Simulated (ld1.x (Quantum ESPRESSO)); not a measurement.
Plane-wave convergence, TM potential for francium

* Element: francium (Fr)
* Generator: ld1.x (Quantum ESPRESSO) 7.5
* Type: norm-conserving Troullier–Martins (Kleinman–Bylander form)
* Functional: PBEsol
* Relativity: scalar-relativistic
* Frozen core: [Xe] 4f14 5d10
* Valence charge: 9
* Reference configuration: 6s2 6p6 6d0 7s0.5 7p0.5
* Partial waves: 6s (bound): rc 2.60 bohr; 6p (bound): rc 2.55 bohr; 6d (bound, empty): rc 4.20 bohr
* Local potential: all-electron potential smoothed inside 3.05 bohr (lloc = -1)
* Core correction: Bessel-smoothed model core, default radius (core density twice the valence density)

Occupied shells without a wave of their own: 7p, 7s. They enter only through the test configuration that unscreens the potential, and ld1.x also counts them in the model core charge.

The pseudo-atom Hamiltonian at the reference potential is diagonalised in spherical Bessel functions j_l(qr) that vanish at 20 bohr, with q² up to the cutoff. All-electron valence levels (Ry): 6s -2.1547, 7s -0.1879, 6p -0.9557, 7p -0.0714, 6d -0.0464.

Question: How do the lowest levels (Ry) of each channel move with the cutoff, and are there ghosts?

Answer:

| cutoff (Ry) | s #1 | s #2 | s #3 | p #1 | p #2 | d #1 | f #1 | Σ f·Δε (mRy) |
| --- | --- | --- | --- | --- | --- | --- | --- | --- |
| 8 | -2.1277 | -0.1670 | -0.0045 | -0.9322 | -0.0683 | -0.0459 | 0.0563 | 198.9 |
| 10 | -2.1450 | -0.1706 | -0.0059 | -0.9404 | -0.0690 | -0.0460 | 0.0563 | 113.0 |
| 12 | -2.1506 | -0.1719 | -0.0065 | -0.9483 | -0.0696 | -0.0460 | 0.0563 | 53.5 |
| 15 | -2.1511 | -0.1721 | -0.0065 | -0.9542 | -0.0701 | -0.0460 | 0.0563 | 16.9 |
| 18 | -2.1519 | -0.1722 | -0.0066 | -0.9550 | -0.0701 | -0.0460 | 0.0563 | 10.4 |
| 21 | -2.1532 | -0.1724 | -0.0066 | -0.9550 | -0.0701 | -0.0460 | 0.0563 | 7.5 |
| 25 | -2.1542 | -0.1725 | -0.0067 | -0.9553 | -0.0701 | -0.0460 | 0.0563 | 4.1 |
| 30 | -2.1546 | -0.1726 | -0.0067 | -0.9556 | -0.0702 | -0.0460 | 0.0563 | 1.1 |
| 35 | -2.1546 | -0.1726 | -0.0067 | -0.9557 | -0.0702 | -0.0460 | 0.0563 | 0.3 |
| 40 | -2.1547 | -0.1726 | -0.0067 | -0.9557 | -0.0702 | -0.0460 | 0.0563 | 0.2 |
| 45 | -2.1547 | -0.1726 | -0.0067 | -0.9557 | -0.0702 | -0.0460 | 0.0563 | 0.1 |
| 400 | -2.1547 | -0.1726 | -0.0067 | -0.9557 | -0.0702 | -0.0460 | 0.0563 | 0.0 |

Result: no extra level below or beside the all-electron valence levels (s, p, d, f tested); 10 mRy is reached at 21 Ry and 1 mRy at 35 Ry.

ld1.x takes every shell without a wave as core, so the model core holds the 7p, 7s electrons as well and exchange and correlation see them twice. This cancels in the reference configuration, but the file is broken for other ones, and its errors say nothing about a proper core correction. Its largest configuration-test error is -528 meV.

Cost: the calculation behind this needed 3.1 s (wall time) on one thread (processor not recorded).
